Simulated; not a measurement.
Species: No I. Configuration: [Xe] 4f14 5d10 5f14 6s1.75 6p6 7s2 6d0.25 (fractional occupations, a model configuration).

Method: scalar-relativistic Kohn-Sham, r2SCAN, spin-polarised, spherical densities, finite nucleus; open shells are filled with parallel spins first (spin-orbit coupling, left out, can overturn this in heavy ions); meta-GGA in the generalised Kohn-Sham scheme; Fermi nuclear charge, rms radius 5.9 fm (estimated from 0.836 A^(1/3) + 0.57 fm); computed with a radial shooting solver on a logarithmic mesh with Libxc functionals.

Energy parts (eV):
| part | energy |
|---|---|
| total | -994453.58 |
| kinetic | 1229020.24 |
| electron-nucleus | -2572742.66 |
| Hartree | 364821.69 |
| exchange-correlation | -15552.84 |

Orbitals (lengths in bohr, moments of r in powers of bohr; <r^-3> diverges for s and p1/2; r(90%) holds 90 % of the orbital's charge):
| orbital | occ. | eigenvalue (eV) | r(90%) | <r> | <r^-3> |
|---|---|---|---|---|---|
| 1s up | 1 | -150096.9 | 0.0218 | 0.01161 | - |
| 1s down | 1 | -150096.9 | 0.0218 | 0.01161 | - |
| 2s up | 1 | -29284.42 | 0.0765 | 0.04868 | - |
| 2s down | 1 | -29284.40 | 0.0765 | 0.04868 | - |
| 2p up | 3 | -23308.29 | 0.0770 | 0.04691 | 74760 |
| 2p down | 3 | -23308.27 | 0.0770 | 0.04691 | 74760 |
| 3s up | 1 | -7643.983 | 0.186 | 0.1260 | - |
| 3s down | 1 | -7643.970 | 0.186 | 0.1260 | - |
| 3p up | 3 | -6018.576 | 0.199 | 0.1328 | 18940 |
| 3p down | 3 | -6018.563 | 0.199 | 0.1328 | 18940 |
| 3d up | 5 | -4825.790 | 0.188 | 0.1216 | 1884 |
| 3d down | 5 | -4825.774 | 0.188 | 0.1216 | 1884 |
| 4s up | 1 | -2066.334 | 0.386 | 0.2701 | - |
| 4s down | 1 | -2066.298 | 0.386 | 0.2701 | - |
| 4p up | 3 | -1536.553 | 0.426 | 0.2955 | 5260 |
| 4p down | 3 | -1536.515 | 0.426 | 0.2955 | 5260 |
| 4d up | 5 | -1079.631 | 0.450 | 0.3054 | 487.1 |
| 4d down | 5 | -1079.588 | 0.450 | 0.3054 | 487.1 |
| 4f up | 7 | -624.2401 | 0.451 | 0.2946 | 112.6 |
| 4f down | 7 | -624.2015 | 0.451 | 0.2946 | 112.6 |
| 5s up | 1 | -478.8539 | 0.771 | 0.5476 | - |
| 5s down | 1 | -478.7903 | 0.771 | 0.5476 | - |
| 5p up | 3 | -309.1809 | 0.883 | 0.6224 | 1359 |
| 5p down | 3 | -309.1251 | 0.883 | 0.6223 | 1359 |
| 5d up | 5 | -151.0571 | 1.04 | 0.7167 | 106.8 |
| 5d down | 5 | -150.9644 | 1.04 | 0.7164 | 106.9 |
| 5f up | 7 | -7.4567 | 1.68 | 1.047 | 13.28 |
| 5f down | 7 | -7.2770 | 1.68 | 1.045 | 13.32 |
| 6s up | 1 | -66.5936 | 1.72 | 1.208 | - |
| 6s down | 0.75 | -66.2157 | 1.72 | 1.209 | - |
| 6p up | 3 | -27.7856 | 2.26 | 1.553 | 197.3 |
| 6p down | 3 | -27.4757 | 2.27 | 1.555 | 196.4 |
| 6d up | 0.25 | -0.5340 | 6.92 | 3.968 | 2.939 |
| 6d down | 0 | -0.2560 | 5.84 | 3.517 | 3.279 |
| 7s up | 1 | -4.5950 | 5.54 | 3.732 | - |
| 7s down | 1 | -4.4765 | 5.56 | 3.743 | - |
| 7p up | 0 | -0.8666 | 9.30 | 5.996 | 8.616 |
| 7p down | 0 | -0.5225 | 7.59 | 5.218 | 11.17 |

The highest occupied level is 6d up at -0.534 eV. The configuration is held as typed, so some empty levels lie below it. The electron density at the nucleus is 1.636e+07 e/bohr^3 (large components only). Summed over all electrons, <r^2> = 88.10 bohr^2, which gives a Langevin (diamagnetic) susceptibility term of -69.8 x 10^-6 cm^3/mol. The density falls to 0.001 e/bohr^3 at r = 5.03 bohr. Spin moment in Bohr magnetons: 0.5.

Time and hardware: the run behind this took 0.66 s of wall time on one thread of Intel Xeon Platinum 8259CL. The host was shared, so the time is rough.
